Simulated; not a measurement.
Consider the ligand exchange at the Si–N bond: `C=C[N]([GeH3])[SiH2]Cl` + `F[Si](F)(S)Cl` → `F[Si](F)(Cl)S[SiH2]Cl` + `C=C[NH][GeH3]`.

Computed with an electronic-structure code on PBE0-D4/def2-TZVP structures; ΔE is electronic, products minus reactants. CCSD(T)/CBS adds triple-zeta CCSD(T) − MP2 to the extrapolated MP2 energy (def2 sets, frozen cores). For Ge outer-core shells are correlated without core-valence functions, which leaves a few kJ/mol of doubt a bond. Scalar relativity is left out up to krypton. One conformer a species, not always the lowest.

```
                 species  MP2/def2-QZVPP energy (Eh)
`C=C[N]([GeH3])[SiH2]Cl`                 -2960.28645
         `F[Si](F)(S)Cl`                 -1346.89651
 `F[Si](F)(Cl)S[SiH2]Cl`                 -2096.37157
         `C=C[NH][GeH3]`                 -2210.80697
```

(1) Work out ΔE.

Largest T1 diagnostic among the species: 0.012.

Answers

(1) ΔE = (-2096.37157) + (-2210.80697) − (-2960.28645) − (-1346.89651) = 0.00442 Eh = +0.12 eV. CCSD(T)/CBS gives +0.12 eV.

In def2-TZVPP, CCSD(T) changes the Hartree–Fock value by +0.08 eV (the triples alone add +0.00 eV) and MP2 changes it by +0.07 eV.

Wall times of runs on species here: PBE0-D4/def2-TZVP vibrational analysis (2 runs), 86 s to 2.2 min each. They ran on 2 to 4 threads of Arm Neoverse V1 (where recorded). Some shared hosts; development build.
